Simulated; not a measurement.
Ethane + `CB(C)[SiH3]` → `C[SiH2]B(C)C` + CH₄  (formal exchange of groups at a C–C bond)

Isolated molecules relaxed with PBE0-D4/def2-TZVP; ΔE leaves out vibrations. CCSD(T)/CBS is the MP2 limit (def2-TZVPP, def2-QZVPP) plus CCSD(T) − MP2 in def2-TZVPP, frozen cores. This one scheme is used for every species. Functionals use def2-TZVPP. B3LYP here is the variant with VWN-RPA as its local correlation; programs differ in this. One conformer a species, not always the lowest.

| level | ΔE (kJ/mol) | difference from CCSD(T)/CBS |
| --- | --- | --- |
| PBE0-D4 | -45.8 | 0.8 |
| ωB97M-V | -47.3 | -0.7 |
| PBE0 | -43.1 | 3.5 |
| B3LYP | -41.4 | 5.2 |
| SCS-MP2/def2-TZVPP | -43.8 | 2.8 |
| CCSD/def2-TZVPP | -43.2 | 3.4 |
| HF/def2-QZVPP | -35.8 | 10.8 |
| MP2/def2-QZVPP | -49.3 | -2.7 |
| SCS-MP2/def2-QZVPP | -44.9 | 1.7 |
| MP2/CBS(def2) | -50.1 | -3.5 |
| CCSD(T)/CBS | -46.6 | 0 |

Largest T1 diagnostic among the species: 0.011.

In def2-TZVPP, CCSD(T) changes the Hartree–Fock value by −9.0 kJ/mol (the triples alone add −1.5 kJ/mol) and MP2 changes it by −12.5 kJ/mol. The D4 term adds −4.5 kJ/mol with B3LYP and −2.8 kJ/mol with PBE0; it sums over pairs of atoms, weighted by their polarisabilities, and B3LYP, whose exchange is more repulsive, gets the larger term.

CCSD(T)/CBS has its own doubt, a few kJ/mol and more with outer-core shells, so smaller differences from it don't rank the levels.

Wall-clock times of runs on species here (5 to 16 atoms): PBE0-D4/def2-TZVPP single point (4 runs), 0.25 to 3.5 s each on 2 to 4 threads; wB97M-V/def2-TZVPP single point (4 runs), 0.9 to 14 s each on 2 to 4 threads; MP2/def2-QZVPP single point (2 runs), 18 to 34 s each on 4 threads; CCSD(T)/def2-QZVPP single point (2 runs), 4.8 s to 4.8 min each on 2 threads. The processor was Arm Neoverse V2 (where recorded). Some hosts were shared, and the program was a development build.
